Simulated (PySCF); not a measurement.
B(F)2(Cl)(HOMe) (CH₄BClF₂O), SMILES CO.FB(F)Cl (of its parts, which are bonded in the computed structure), neutral, multiplicity 1.

Geometry: B3LYP-D3(BJ)/def2-SVP.

The numbers are results of PySCF 2.14.0 with B3LYP-D3(BJ)/def2-SVP, not measurements.

Frequencies are harmonic and unscaled.

```json
[
 {"mode": "1", "ν (cm⁻¹)": "85", "IR (km/mol)": "2.3", "Raman (Å⁴/amu)": "0.3", "depolarisation": "0.73", "moving atoms (share of kinetic energy)": "C 32 %, H 31 %, Cl 14 %, F 13 %, O 9 %"},
 {"mode": "2", "ν (cm⁻¹)": "165", "IR (km/mol)": "2.1", "Raman (Å⁴/amu)": "0.2", "depolarisation": "0.57", "moving atoms (share of kinetic energy)": "H 85 %"},
 {"mode": "3", "ν (cm⁻¹)": "180", "IR (km/mol)": "0.9", "Raman (Å⁴/amu)": "0.2", "depolarisation": "0.70", "moving atoms (share of kinetic energy)": "C 32 %, F 29 %, H 21 %, Cl 12 %"},
 {"mode": "4", "ν (cm⁻¹)": "264", "IR (km/mol)": "8.5", "Raman (Å⁴/amu)": "0.7", "depolarisation": "0.68", "moving atoms (share of kinetic energy)": "F 43 %, O 26 %, Cl 15 %, H 12 %"},
 {"mode": "5", "ν (cm⁻¹)": "293", "IR (km/mol)": "3.1", "Raman (Å⁴/amu)": "0.3", "depolarisation": "0.58", "moving atoms (share of kinetic energy)": "F 40 %, O 22 %, H 12 %, Cl 12 %, C 8 %"},
 {"mode": "6", "ν (cm⁻¹)": "344", "IR (km/mol)": "22.4", "Raman (Å⁴/amu)": "0.9", "depolarisation": "0.44", "moving atoms (share of kinetic energy)": "O 38 %, F 35 %, B 8 %"},
 {"mode": "7", "ν (cm⁻¹)": "399", "IR (km/mol)": "6.9", "Raman (Å⁴/amu)": "2.1", "depolarisation": "0.46", "moving atoms (share of kinetic energy)": "F 47 %, Cl 45 %"},
 {"mode": "8", "ν (cm⁻¹)": "450", "IR (km/mol)": "38.6", "Raman (Å⁴/amu)": "0.9", "depolarisation": "0.58", "moving atoms (share of kinetic energy)": "F 41 %, O 36 %, B 8 %"},
 {"mode": "9", "ν (cm⁻¹)": "557", "IR (km/mol)": "157.7", "Raman (Å⁴/amu)": "1.6", "depolarisation": "0.17", "moving atoms (share of kinetic energy)": "B 50 %, F 46 %"},
 {"mode": "10", "ν (cm⁻¹)": "583", "IR (km/mol)": "140.6", "Raman (Å⁴/amu)": "2.1", "depolarisation": "0.44", "moving atoms (share of kinetic energy)": "H 64 %, B 11 %, Cl 10 %, O 9 %"},
 {"mode": "11", "ν (cm⁻¹)": "723", "IR (km/mol)": "188.6", "Raman (Å⁴/amu)": "2.3", "depolarisation": "0.18", "moving atoms (share of kinetic energy)": "B 35 %, F 34 %, H 17 %"},
 {"mode": "12", "ν (cm⁻¹)": "1026", "IR (km/mol)": "50.8", "Raman (Å⁴/amu)": "6.8", "depolarisation": "0.40", "moving atoms (share of kinetic energy)": "C 38 %, H 30 %, O 27 %"},
 {"mode": "13", "ν (cm⁻¹)": "1077", "IR (km/mol)": "136.2", "Raman (Å⁴/amu)": "1.1", "depolarisation": "0.64", "moving atoms (share of kinetic energy)": "H 32 %, B 24 %, O 17 %, F 16 %, C 10 %"},
 {"mode": "14", "ν (cm⁻¹)": "1145", "IR (km/mol)": "270.5", "Raman (Å⁴/amu)": "1.7", "depolarisation": "0.61", "moving atoms (share of kinetic energy)": "B 42 %, H 35 %, F 13 %"},
 {"mode": "15", "ν (cm⁻¹)": "1178", "IR (km/mol)": "1.4", "Raman (Å⁴/amu)": "3.4", "depolarisation": "0.74", "moving atoms (share of kinetic energy)": "H 76 %, C 17 %"},
 {"mode": "16", "ν (cm⁻¹)": "1293", "IR (km/mol)": "199.5", "Raman (Å⁴/amu)": "0.3", "depolarisation": "0.72", "moving atoms (share of kinetic energy)": "B 61 %, F 19 %, H 13 %"},
 {"mode": "17", "ν (cm⁻¹)": "1354", "IR (km/mol)": "148.1", "Raman (Å⁴/amu)": "2.1", "depolarisation": "0.64", "moving atoms (share of kinetic energy)": "H 63 %, B 14 %, C 10 %, O 9 %"},
 {"mode": "18", "ν (cm⁻¹)": "1453", "IR (km/mol)": "2.5", "Raman (Å⁴/amu)": "7.7", "depolarisation": "0.69", "moving atoms (share of kinetic energy)": "H 91 %, C 8 %"},
 {"mode": "19", "ν (cm⁻¹)": "1468", "IR (km/mol)": "4.9", "Raman (Å⁴/amu)": "13.3", "depolarisation": "0.71", "moving atoms (share of kinetic energy)": "H 94 %"},
 {"mode": "20", "ν (cm⁻¹)": "1483", "IR (km/mol)": "11.9", "Raman (Å⁴/amu)": "13.5", "depolarisation": "0.74", "moving atoms (share of kinetic energy)": "H 97 %"},
 {"mode": "21", "ν (cm⁻¹)": "3062", "IR (km/mol)": "20.5", "Raman (Å⁴/amu)": "115.5", "depolarisation": "0.03", "moving atoms (share of kinetic energy)": "H 98 %"},
 {"mode": "22", "ν (cm⁻¹)": "3168", "IR (km/mol)": "7.6", "Raman (Å⁴/amu)": "60.3", "depolarisation": "0.72", "moving atoms (share of kinetic energy)": "H 90 %, C 10 %"},
 {"mode": "23", "ν (cm⁻¹)": "3192", "IR (km/mol)": "0.1", "Raman (Å⁴/amu)": "34.9", "depolarisation": "0.72", "moving atoms (share of kinetic energy)": "H 90 %, C 10 %"},
 {"mode": "24", "ν (cm⁻¹)": "3765", "IR (km/mol)": "115.3", "Raman (Å⁴/amu)": "79.1", "depolarisation": "0.22", "moving atoms (share of kinetic energy)": "H 94 %"}
]
```
